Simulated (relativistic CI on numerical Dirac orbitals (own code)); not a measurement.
Forbidden lines of Bk73+

Calculated at this level of theory: Dirac-Coulomb-Breit CI, separate exchange-only KLI orbitals for each configuration, model QED, unscaled Slater integrals (own radial code, finite nucleus).

CI space (outside the closed core [Ne]): 3s2.3p6.3d6, 3s2.3p5.3d7, 3s2.3p4.3d8, 3s.3p6.3d7, 3p6.3d8, 3s.3p5.3d8, 3s2.3p6.3d5.4s, 3s2.3p6.3d5.4p, 3s2.3p4.3d7.4s, 3s2.3p6.3d5.4d, 3s2.3p5.3d6.4s, 3s2.3p4.3d7.4p, 3s2.3p6.3d5.4f, 3s2.3p4.3d7.4d, 3s2.3p5.3d6.4p, 3s.3p5.3d7.4s, 3s2.3p6.3d4.4s2, 3s2.3p5.3d6.4d, 3s.3p6.3d6.4s, 3s2.3p6.3d5.5s, 3s2.3p5.3d5.4s2, 3p6.3d7.4s, 3p6.3d7.4d, 3s.3p6.3d5.4s2. Levels of other configurations are missing.

```csv
λ vac (nm),Lower,Upper,Type,A (s⁻¹),E lower (eV),E upper (eV)
4.4875,3s2.3p6.3d6 5D_3 [19],3s2.3p6.3d6 3F_3 [42],M1,1.12e+08,504.669,780.958
4.5458,3s2.3p6.3d6 5D_3 [19],3s2.3p6.3d6 3P_2 [41],M1,1.17e+08,504.669,777.415
4.6250,3s2.3p6.3d6 3H_4 [18],3s2.3p6.3d6 1G_4 [38],M1,1.74e+08,499.900,767.977
4.6375,3s2.3p6.3d6 3F_4 [1],3s2.3p6.3d6 3D_3 [10],M1,3.59e+07,0.000,267.351
4.6447,3s2.3p6.3d6 3G_5 [8],3s2.3p6.3d6 1G_4 [24],M1,8.39e+07,253.509,520.446
4.7236,3s2.3p6.3d6 3H_5 [20],3s2.3p6.3d6 1G_4 [38],M1,1.08e+08,505.496,767.977
4.7422,3s2.3p6.3d6 5D_4 [4],3s2.3p6.3d6 5D_3 [19],M1,8.66e+07,243.220,504.669
4.7477,3s2.3p6.3d6 5D_3 [5],3s2.3p6.3d6 5D_3 [19],M1,1.08e+08,243.524,504.669
4.7550,3s2.3p6.3d6 1G_4 [12],3s2.3p6.3d6 3F_4 [27],M1,4.96e+07,287.923,548.670
4.7848,3s2.3p6.3d6 5D_2 [16],3s2.3p6.3d6 3P_1 [36],M1,4.04e+08,493.567,752.687
4.7962,3s2.3p6.3d6 3F_2 [9],3s2.3p6.3d6 3F_2 [25],M1,7.13e+07,265.311,523.816
4.8105,3s2.3p6.3d6 3F_3 [14],3s2.3p6.3d6 3F_4 [27],M1,6.37e+07,290.931,548.670
4.8303,3s2.3p6.3d6 5D_4 [4],3s2.3p6.3d6 3H_4 [18],M1,2.12e+08,243.220,499.900
4.8414,3s2.3p6.3d6 3H_6 [7],3s2.3p6.3d6 1I_6 [21],M1,6.33e+07,252.573,508.662
4.8592,3s2.3p6.3d6 3G_5 [8],3s2.3p6.3d6 1I_6 [21],M1,2.64e+07,253.509,508.662
4.8907,3s2.3p6.3d6 3F_4 [1],3s2.3p6.3d6 3G_5 [8],M1,3.31e+07,0.000,253.509
4.9021,3s2.3p6.3d6 3H_6 [7],3s2.3p6.3d6 3H_5 [20],M1,8.67e+07,252.573,505.496
4.9042,3s2.3p6.3d6 3P_2 [2],3s2.3p6.3d6 3F_2 [9],M1,9.63e+07,12.497,265.311
4.9203,3s2.3p6.3d6 3G_5 [8],3s2.3p6.3d6 3H_5 [20],M1,4.29e+07,253.509,505.496
4.9247,3s2.3p6.3d6 3F_2 [9],3s2.3p6.3d6 3F_3 [22],M1,4.54e+07,265.311,517.072
4.9585,3s2.3p6.3d6 5D_3 [5],3s2.3p6.3d6 5D_2 [16],M1,2.60e+08,243.524,493.567
4.9649,3s2.3p6.3d6 3D_3 [10],3s2.3p6.3d6 3F_3 [22],M1,7.30e+07,267.351,517.072
4.9868,3s2.3p6.3d6 3P_0 [3],3s2.3p6.3d6 3P_1 [13],M1,7.21e+07,42.198,290.820
5.0320,3s2.3p6.3d6 3G_5 [8],3s2.3p6.3d6 3H_4 [18],M1,3.94e+07,253.509,499.900
5.0399,3s2.3p6.3d6 5D_1 [6],3s2.3p6.3d6 5D_0 [17],M1,3.85e+08,251.152,497.157
5.0912,3s2.3p6.3d6 3F_4 [1],3s2.3p6.3d6 5D_3 [5],M1,1.36e+08,0.000,243.524
5.0976,3s2.3p6.3d6 3F_4 [1],3s2.3p6.3d6 5D_4 [4],M1,1.57e+08,0.000,243.220
5.1145,3s2.3p6.3d6 5D_1 [6],3s2.3p6.3d6 5D_2 [16],M1,8.40e+07,251.152,493.567
5.1951,3s2.3p6.3d6 3P_2 [2],3s2.3p6.3d6 5D_1 [6],M1,1.83e+08,12.497,251.152
5.3667,3s2.3p6.3d6 3P_2 [2],3s2.3p6.3d6 5D_3 [5],M1,4.80e+07,12.497,243.524
```

Terms are leading LS components. Brackets give the number of a level in order of energy, since labels repeat. The list gives strong lines, with weight on those to low levels, among the lowest 400 of 9930 levels, so that lines to higher ones, which can be the strongest, are missing. Levels whose partners in the same complex of configurations lie outside the list can be far off, and so can their lines. Rates are taken at the computed energies, electric ones in the length gauge.

At this charge energies of transitions that change n are usually good to better than 1 %, and those within a shell (Δn = 0) to a few per cent.

LS names give the leading component of a level, which can be under half, so a name can repeat, a term be missing and a line seem to break the LS rules.

Timing: the calculation behind this took 21 s (wall time) on one thread (processor not recorded).
